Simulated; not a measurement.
Neutral einsteinium, 99 electrons, occupied as [Rn] 5f11 7s2. All-electron calculation, Dirac Kohn-Sham, PBEsol, spin-unpolarised, spherical densities, finite nucleus; open shells are shared between the two j in proportion to 2j + 1; Fermi nuclear charge, rms radius 5.85 fm (estimated from 0.836 A^(1/3) + 0.57 fm). Program: a radial shooting solver on a logarithmic mesh with Libxc functionals.

Radial electron density D(r) = 4 pi r^2 rho(r):

| r (bohr) | D(r) (e/bohr) |
|---|---|
| 0.002538 | 93.15 |
| 0.003496 | 120.2 |
| 0.004814 | 144.6 |
| 0.006683 | 159.4 |
| 0.009203 | 158.1 |
| 0.01267 | 145.3 |
| 0.01745 | 140.0 |
| 0.02404 | 160.4 |
| 0.0331 | 191.0 |
| 0.04595 | 186.0 |
| 0.06328 | 159.6 |
| 0.08714 | 178.7 |
| 0.12 | 185.9 |
| 0.1653 | 131.7 |
| 0.2294 | 137.9 |
| 0.3159 | 122.8 |
| 0.4351 | 60.72 |
| 0.5992 | 49.51 |
| 0.8251 | 36.19 |
| 1.145 | 19.98 |
| 1.577 | 10.20 |
| 2.172 | 3.695 |
| 2.992 | 1.286 |
| 4.12 | 0.5998 |
| 5.719 | 0.1882 |
| 7.876 | 0.02685 |
| 10.85 | 0.001344 |

D(r) has 4 maxima, at r = 0.00760, 0.0376, 0.106, 0.259 bohr, and minima at 0.0162, 0.0664, 0.186 bohr, inside which lie 2.12, 10.80, 30.26 electrons.

Timing: the calculation behind this took 0.22 s on one thread (processor not recorded).
